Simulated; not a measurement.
Reactions of `C[CH2][Ga]([F])[F]`.

Program: an electronic-structure code. Geometries: PBE0-D4/def2-TZVP. ΔE: electronic, gas phase. CCSD(T)/CBS adds triple-zeta CCSD(T) − MP2 to the extrapolated MP2 energy (def2 sets, frozen cores). This one scheme is used for every species. Elements past krypton have def2 core potentials. For Ga, Sn outer-core shells are correlated without core-valence functions, which leaves a few kJ/mol of doubt a bond. Scalar relativity is left out up to krypton. Each species was taken in one conformer, which may not be the lowest.

Task: Order these by ΔE at CCSD(T)/CBS, lowest first. (An estimate is asked.)
A. `C[CH2][Ga]([F])[F]` + `OB(O)S` → `CCSB(O)O` + `[F][GaH][F]`
B. `C[CH2][Ga]([F])[F]` + H₂ → `[F][GaH][F]` + `CC`
C. `C[CH2][Ga]([F])[F]` + `[CH3][SnH]([OH])[F]` → `CC[O][SnH]([CH3])[F]` + `[F][GaH][F]`
D. `C[CH2][Ga]([F])[F]` + H–F → `[F][Ga]([F])[F]` + `CC`
E. `C[CH2][Ga]([F])[F]` + `NBCN` → `CNBCN` + `[CH3][Ga]([F])[F]`
F. `C[CH2][Ga]([F])[F]` + H₂S → `[F][Ga]([F])[SH]` + `CC`
G. `C[CH2][Ga]([F])[F]` + CH₃OH → `C[O][Ga]([F])[F]` + `CC`

Result: F (-83.0 kJ/mol), D (-52.7 kJ/mol), G (-39.4 kJ/mol), B (-22.0 kJ/mol), E (+18.9 kJ/mol), A (+35.9 kJ/mol), C (+80.8 kJ/mol).

Largest T1 diagnostic: 0.015, for `[F][GaH][F]`.

Wall times of runs on species here: PBE0-D4/def2-TZVP vibrational analysis (14 runs), 0.15 s to 5.2 min each. They ran on 2 to 4 threads of various Arm Neoverse and Intel Xeon processors (where recorded). Some shared hosts; development build.
